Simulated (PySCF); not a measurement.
## How a change of structure moves an absorption spectrum

Level of theory: TDDFT wB97X-D/def2-SVPD, vertical, gas phase, core orbitals frozen in the response (PySCF 2.14.0, density-fitted response routines). Geometries: PBE0-D3(BJ)/def2-SVP; one conformer of each isolated species. Triplets are in the Tamm–Dancoff approximation.

Parent: Cu(CO)Cl, `[O+]#[C-]->[Cu][Cl]`, with lowest singlet excitation energy 4.41 eV, lowest triplet energy 4.18 eV, HOMO–LUMO gap 8.72 eV, S1–T1 gap 0.23 eV, HOMO energy -9.70 eV. Its spectrum: 281 nm (f 0.000); 276 nm (f 0.000 summed over 2 states); 273 nm (f 0.049 summed over 2 states); 241 nm (f 0.000 summed over 2 states); 232 nm (f 0.050).

Task: How do these changes move the values? anion: Cl to OtBu (`CC(C)(C)[O][Cu]<-[C-]#[O+]`); anion: Cl to SH (`[O+]#[C-]->[Cu][SH]`); anion: Cl to Me (`[CH3][Cu]<-[C-]#[O+]`); anion: Cl to NCS (`[O+]#[C-]->[Cu][N]=C=S`).

Result: 

```tsv
change	SMILES	Δ S1 (eV)	Δ T1 (eV)	Δ gap (eV)	Δ S1−T1 (eV)	Δ HOMO (eV)
anion: Cl to OtBu	CC(C)(C)[O][Cu]<-[C-]#[O+]	-0.87	-0.83	-0.96	-0.04	+1.34
anion: Cl to SH	[O+]#[C-]->[Cu][SH]	-1.04	-0.90	-1.39	-0.14	+1.48
anion: Cl to Me	[CH3][Cu]<-[C-]#[O+]	-0.97	-0.95	-0.83	-0.03	+1.34
anion: Cl to NCS	[O+]#[C-]->[Cu][N]=C=S	-0.78	-0.68	-1.82	-0.10	+1.50
```

S1 falls most with anion: Cl to SH (-1.04 eV); all changes lower it. S1 is simply the lowest singlet of each species and needn't be the same kind of state throughout. Over these 4 changes the shifts of S1 and of the HOMO–LUMO gap correlate with r = -0.45.

Lowest levels of each derivative:
- `CC(C)(C)[O][Cu]<-[C-]#[O+]`: 3.54 eV (f 0.000); 3.72 eV (f 0.010); 3.77 eV (f 0.007)
- `[O+]#[C-]->[Cu][SH]`: 3.37 eV (f 0.000); 3.85 eV (f 0.099); 4.18 eV (f 0.027)
- `[CH3][Cu]<-[C-]#[O+]`: 3.43 eV (f 0.044 summed over 2 states); 4.64 eV (f 0.000); 4.66 eV (f 0.000 summed over 2 states)
- `[O+]#[C-]->[Cu][N]=C=S`: 3.63 eV (f 0.000); 3.67 eV (f 0.000 summed over 2 states); 4.28 eV (f 0.452)

Time and hardware: 5 timed runs behind this (TDDFT wB97X-D/def2-SVPD; inputs of 4 to 17 atoms) took 6.8 s to 2.4 min of wall time each (median 23 s), on one thread of AMD EPYC or Arm Neoverse V1 (where recorded). Some hosts were shared with other jobs.
